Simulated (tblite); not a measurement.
C2H9NSi2.
Bonds: C1–C2 (double), C2–N3, N3–Si4, N3–Si5. Hydrogens: H6, H7 on C1; H8 on C2; H9, H10, H11 on Si4; H12, H13, H14 on Si5.

Computed with GFN2-xTB (tblite), gas phase: Langevin dynamics at 300 K from the optimised GFN2-xTB geometry, time step 0.5 fs, friction 0.01 fs⁻¹, 2000 steps.

Start geometry:
```
atom  x, y, z in Å
C1     -2.049   -0.696   -0.101
C2     -0.756   -0.933    0.073
N3      0.278   -0.013    0.025
Si4    -0.082    1.666   -0.310
Si5     1.871   -0.666    0.325
H6     -2.763   -1.498   -0.036
H7     -2.438    0.285   -0.307
H8     -0.431   -1.946    0.280
H9     -0.958    2.190    0.741
H10     1.202    2.359   -0.302
H11    -0.718    1.768   -1.625
H12     2.171   -1.660   -0.710
H13     1.864   -1.306    1.645
H14     2.807    0.449    0.279
```

The statistics below take the 31 frames saved every 25 fs from 250 to 1000 fs; their kinetic temperature (all 3N coordinates) averages 253 K.

Task: Give the mean, spread and extremes of the bond lengths.

Result: 
```tsv
bond	start (Å)	mean (Å)	standard deviation (Å)	shortest (Å)	longest (Å)
C1=C2	1.326	1.330	0.019	1.284	1.371
C2–N3	1.386	1.380	0.027	1.332	1.438
N3–Si4	1.749	1.760	0.034	1.684	1.834
N3–Si5	1.748	1.756	0.034	1.697	1.835
C1–H6	1.075	1.079	0.023	1.030	1.126
C1–H7	1.075	1.077	0.026	1.035	1.124
C2–H8	1.084	1.093	0.030	1.035	1.150
Si4–H9	1.465	1.473	0.035	1.385	1.567
Si4–H10	1.459	1.469	0.038	1.416	1.546
Si4–H11	1.465	1.471	0.039	1.385	1.525
Si5–H12	1.466	1.463	0.028	1.398	1.515
Si5–H13	1.466	1.472	0.040	1.413	1.566
Si5–H14	1.456	1.474	0.037	1.382	1.565
```

Task: Give the same statistics for bond angles, one of each kind.

Result: 
```json
{"angle": "C2–C1–H6", "start (°)": "120.4", "mean (°)": "121.1", "standard deviation (°)": "4.9", "smallest (°)": "110.1", "largest (°)": "130.0"}
{"angle": "C2–C1–H7", "start (°)": "122.7", "mean (°)": "121.6", "standard deviation (°)": "4.4", "smallest (°)": "111.7", "largest (°)": "127.5"}
{"angle": "H6–C1–H7", "start (°)": "116.9", "mean (°)": "116.9", "standard deviation (°)": "4.2", "smallest (°)": "110.1", "largest (°)": "125.2"}
{"angle": "C1–C2–N3", "start (°)": "127.2", "mean (°)": "127.2", "standard deviation (°)": "3.6", "smallest (°)": "120.8", "largest (°)": "133.7"}
{"angle": "C1–C2–H8", "start (°)": "119.0", "mean (°)": "119.2", "standard deviation (°)": "3.1", "smallest (°)": "111.9", "largest (°)": "125.9"}
{"angle": "N3–C2–H8", "start (°)": "113.8", "mean (°)": "112.7", "standard deviation (°)": "3.0", "smallest (°)": "104.8", "largest (°)": "118.4"}
{"angle": "C2–N3–Si4", "start (°)": "119.4", "mean (°)": "119.1", "standard deviation (°)": "3.3", "smallest (°)": "114.2", "largest (°)": "128.7"}
{"angle": "C2–N3–Si5", "start (°)": "115.2", "mean (°)": "116.8", "standard deviation (°)": "4.3", "smallest (°)": "107.1", "largest (°)": "126.1"}
{"angle": "Si4–N3–Si5", "start (°)": "125.4", "mean (°)": "122.8", "standard deviation (°)": "3.9", "smallest (°)": "114.8", "largest (°)": "128.6"}
{"angle": "N3–Si4–H9", "start (°)": "109.2", "mean (°)": "109.8", "standard deviation (°)": "3.4", "smallest (°)": "103.0", "largest (°)": "117.5"}
{"angle": "N3–Si4–H10", "start (°)": "105.9", "mean (°)": "106.4", "standard deviation (°)": "5.9", "smallest (°)": "93.3", "largest (°)": "116.2"}
{"angle": "H9–Si4–H10", "start (°)": "110.6", "mean (°)": "109.9", "standard deviation (°)": "3.9", "smallest (°)": "102.3", "largest (°)": "119.8"}
{"angle": "N3–Si5–H13", "start (°)": "108.3", "mean (°)": "106.8", "standard deviation (°)": "4.9", "smallest (°)": "93.6", "largest (°)": "117.6"}
{"angle": "H12–Si5–H13", "start (°)": "109.9", "mean (°)": "112.0", "standard deviation (°)": "8.1", "smallest (°)": "94.8", "largest (°)": "128.1"}
```

Task: Follow the torsion C1–C2–N3–Si4 through every second one of these frames.

Result: 
```
t (fs)  C1–C2–N3–Si4 (°)
   250                35
   300                31
   350                 2
   400               -43
   450               -11
   500               -16
   550               -16
   600                 3
   650               -19
   700               -15
   750               -10
   800               -10
   850               -11
   900                20
   950                32
  1000                 1
```

Largest departure from the start value over all these frames: C1–C2–N3–Si4 43° (start -1°).

Task: How widely does the potential energy scatter, against a harmonic estimate?

Result: Mean 0.42 eV above the start, standard deviation 0.093 eV, range 0.24 to 0.62 eV. For 36 classical harmonic modes at 300 K the canonical values are 36kT/2 = 0.47 eV and kT·√(36/2) = 0.110 eV.

The run is classical and short, so these are rough statistics of one trajectory.

The cost below is that of the whole dynamics run. Hardware: AMD EPYC 9R45, one thread, on a shared host. Cost: 6.8 s, 0.18 GiB resident at most.
